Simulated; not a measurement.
Species: Mt. Configuration: [Hg] 5f14 6p4 6d7 7s2 6f2 (a chosen configuration; the ground configuration is not known). Calculated with a radial shooting solver on a logarithmic mesh with Libxc functionals: Dirac Kohn-Sham, exchange-only LDA, spin-unpolarised, spherical densities, finite nucleus; open shells fill j = l - 1/2 first; Fermi nuclear charge, rms radius 6.02 fm (estimated from 0.836 A^(1/3) + 0.57 fm).

Unscreened Slater integrals over Kohn-Sham orbitals (eV). Large and small components are both included. Empty in this configuration: 6f7/2.

integral            value
F0(6f5/2,6f5/2)    2.1940
F2(6f5/2,6f5/2)    1.0752
F4(6f5/2,6f5/2)   0.68385
F0(6f5/2,6d5/2)    2.9899
F2(6f5/2,6d5/2)   0.28208
F4(6f5/2,6d5/2)  0.089541
G1(6f5/2,6d5/2)   0.10482
G3(6f5/2,6d5/2)  0.061893
G5(6f5/2,6d5/2)  0.043016
F0(6f5/2,7s1/2)    2.9777
G3(6f5/2,7s1/2)   0.12632
F0(6f5/2,6d3/2)    2.9918
F2(6f5/2,6d3/2)   0.25493
G1(6f5/2,6d3/2)  0.085060
G3(6f5/2,6d3/2)  0.050638
F0(6f5/2,6f7/2)    2.1878
F2(6f5/2,6f7/2)    1.0737
F4(6f5/2,6f7/2)   0.68314
G2(6f5/2,6f7/2)    1.0737
G4(6f5/2,6f7/2)   0.68313
G6(6f5/2,6f7/2)   0.49453
F0(6d5/2,6d5/2)    13.617
F2(6d5/2,6d5/2)    7.2748
F4(6d5/2,6d5/2)    4.8809
F0(6d5/2,7s1/2)    11.446
G2(6d5/2,7s1/2)    4.2102
F0(6d5/2,6d3/2)    14.021
F2(6d5/2,6d3/2)    7.4719
G2(6d5/2,6d3/2)    7.4354
G4(6d5/2,6d3/2)    4.9957
F0(6d5/2,6f7/2)    2.9660
F2(6d5/2,6f7/2)   0.27313
F4(6d5/2,6f7/2)  0.084874
G1(6d5/2,6f7/2)  0.096414
G3(6d5/2,6f7/2)  0.057117
G5(6d5/2,6f7/2)  0.039754
F0(7s1/2,7s1/2)    10.294
F0(7s1/2,6d3/2)    11.645
G2(7s1/2,6d3/2)    3.7701
F0(7s1/2,6f7/2)    2.9548
G3(7s1/2,6f7/2)   0.11932
F0(6d3/2,6d3/2)    14.472
F2(6d3/2,6d3/2)    7.7420
F0(6d3/2,6f7/2)    2.9677
F2(6d3/2,6f7/2)   0.24653
G3(6d3/2,6f7/2)  0.046389
G5(6d3/2,6f7/2)  0.032430
F0(6f7/2,6f7/2)    2.1816
F2(6f7/2,6f7/2)    1.0722
F4(6f7/2,6f7/2)   0.68250
F6(6f7/2,6f7/2)   0.49412

The calculation behind this needed 0.28 s of wall time on one thread (processor not recorded).
